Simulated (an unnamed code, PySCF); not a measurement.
System: C$_{3}$H$_{9}$GeI (charge 0, singlet). SMILES: [Ge]([I])([CH3])([CH3])[CH3]
Structure (B3LYP-D3(BJ)/def2-TZVP (unnamed code) minimum search):
```
Ge
C 1 1.9603
H 2 1.0889 1 110.13
H 2 1.0889 3 108.91 1 -120.87
H 2 1.0917 3 109.05 4 -118.90
C 1 1.9603 2 112.10 3 56.38
H 6 1.0889 1 110.13 2 -176.52
H 6 1.0889 7 108.91 1 -120.87
H 6 1.0917 7 109.05 8 -118.90
C 1 1.9603 2 112.10 3 -176.52
H 10 1.0889 1 110.13 2 176.52
H 10 1.0889 11 108.91 1 120.87
H 10 1.0917 11 109.05 12 118.90
I 1 2.5704 2 106.69 3 -60.07
```
Charge 0, spin multiplicity 1.

Quantity: atomisation energy, in kcal/mol. Set-up: def2 sets with scalar-relativistic core potentials past Kr; STO-3G and 3-21G all-electron and non-relativistic; six Cartesian d functions in 6-31G* and its kin unless marked 5d; no spin-orbit coupling; frozen cores in correlated levels (noble-gas shells and the d and f shells of earlier blocks); open shells spin-unrestricted; LANL2DZ with its own core potentials from Na on; atomisation electronic, to ground-state atoms; dispersion terms only where a functional's name holds one. First-principles rows: single points at B3LYP-D3(BJ) geometries (unnamed code).

| level | program | atomisation energy (kcal/mol) |
|---|---|---|
| HF/LANL2DZ | unnamed code | 862.5 |
| HF/6-31G* with LANL2DZ past Ar | unnamed code | 881.9 |
| PBE/LANL2DZ | unnamed code | 1186.7 |
| PBE/def2-SVP | unnamed code | 1198.7 |
| BP86/def2-SVP | PySCF | 1211.3 |
| BP86/6-31G* with LANL2DZ past Ar (5d) | PySCF | 1204.8 |
| B3LYP/STO-3G | unnamed code | 1501.8 |
| B3LYP/3-21G | unnamed code | 1194.2 |
| B3LYP/def2-SVP | unnamed code | 1176.4 |
| B3LYP/6-31G* with LANL2DZ past Ar | unnamed code | 1167.1 |
| B3LYP/def2-TZVPD | unnamed code | 1175.5 |
| wB97X-V/def2-TZVPD | unnamed code | 1193.5 |
| B2PLYP-D3(BJ)/def2-TZVPD | unnamed code + dftd3 | 1178.8 |

No value to compare with is used here. The 10 habitual levels span 862.5 (HF/LANL2DZ) to 1501.8 kcal/mol (B3LYP/STO-3G); wB97X-V/def2-TZVPD gives 1193.5.

The levels are drawn from those run, B3LYP/6-31G* more often than the rest, none by its result; left out are runs that failed, that the program found above a lower state of the same kind, or whose <S^2> lies over 0.5 above the pure value.
